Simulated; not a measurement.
Consider the redistribution: `O[SiH](F)[SiH2]Br` + `C[O][SnH2][OH]` → `O[SiH](F)[SiH3]` + `C[O][SnH]([OH])[Br]`.

Isolated molecules relaxed with PBE0-D4/def2-TZVP; ΔE leaves out vibrations. CCSD(T)/CBS is the MP2 limit (def2-TZVPP, def2-QZVPP) plus CCSD(T) − MP2 in def2-TZVPP, frozen cores. DFT in def2-TZVPP. B3LYP here is the variant with VWN-RPA as its local correlation; programs differ in this. Elements past krypton have def2 core potentials. For Br, Sn outer-core shells are correlated without core-valence functions, which leaves a few kJ/mol of doubt a bond. Scalar relativity is left out up to krypton. Each species was taken in one conformer, which may not be the lowest.

`O[SiH](F)[SiH2]Br`:

Cartesian coordinates in Å:
```
O 0.365 1.111 -1.601
Si 0.545 0.978 0.014
F 2.071 0.712 0.409
Si -0.681 -0.888 0.748
Br -0.515 -2.336 -0.957
H 0.324 0.294 -2.107
H 0.161 2.282 0.594
H -0.144 -1.553 1.960
H -2.125 -0.599 0.940
```

`C[O][SnH2][OH]`:

```xyz
10

C     0.782   -1.147   -1.024
O    -0.341   -0.590   -0.390
Sn   -0.178    0.975    0.782
O    -2.036    1.231    1.323
H     0.450   -2.000   -1.623
H     1.531   -1.514   -0.309
H     1.278   -0.439   -1.702
H     0.769    0.585    2.148
H     0.350    2.325   -0.119
H    -2.606    0.573    0.914
```

`O[SiH](F)[SiH3]`:

Cartesian coordinates in Å:
```
O 1.829 -0.195 0.529
Si 0.400 0.601 0.527
F 0.580 2.059 -0.117
Si -1.074 -0.649 -0.790
H 2.516 0.088 1.135
H -0.062 0.850 1.920
H -2.377 0.062 -0.893
H -1.300 -1.976 -0.158
H -0.511 -0.840 -2.152
```

`C[O][SnH]([OH])[Br]`:

Cartesian coordinates in Å:
```
C 0.912 -1.275 0.779
O 0.261 -0.029 0.869
Sn -0.952 0.619 -0.509
O -0.976 2.542 -0.256
Br 0.093 0.037 -2.675
H 0.217 -2.114 0.908
H 1.436 -1.405 -0.175
H 1.652 -1.322 1.583
H -2.542 0.041 -0.420
H -0.100 2.907 -0.104
```

(1) Is it downhill or uphill in electronic energy at CCSD(T)/CBS, and by how much? (An estimate is asked.)

(2) What do these levels give: B2PLYP, PBE, B3LYP, SCS-MP2/def2-TZVPP, HF/def2-QZVPP, HF/CBS(def2)? (Best estimate.)

Largest T1 diagnostic among the species: 0.014.

Results:

(1) The calculation gave: Downhill: ΔE = -28.7 kJ/mol.

(2) The calculation gave: B2PLYP -28.7, PBE -26.0, B3LYP -29.3, SCS-MP2/def2-TZVPP -26.1, HF/def2-QZVPP -32.3, HF/CBS(def2) -32.4 kJ/mol.

In def2-TZVPP, CCSD(T) changes the Hartree–Fock value by +5.6 kJ/mol (the triples alone add −0.4 kJ/mol) and MP2 changes it by +6.0 kJ/mol.

Wall-clock times of runs on species here (9 to 10 atoms): PBE0-D4/def2-TZVPP single point (4 runs), 3.1 to 7 s each on 2 to 4 threads; MP2/def2-QZVPP single point (4 runs), 5.5 to 41 s each on 2 to 4 threads, plus one NVIDIA H100 GPU for 2 of the runs; PBE0-D4/def2-TZVP relaxation (4 runs), 26 s to 7.6 min each on 2 to 4 threads, plus one NVIDIA H100 GPU for 2 of the runs; CCSD(T)/def2-TZVPP single point (4 runs), 5.5 s to 4.4 min each on 2 to 4 threads, plus one NVIDIA H100 GPU for 2 of the runs; PBE0-D4/def2-TZVP vibrational analysis (2 runs), 3 to 5 min each on 2 to 4 threads. The processor was AMD EPYC 7R13 (where recorded). Some hosts and some GPUs were shared, and the program was a development build.
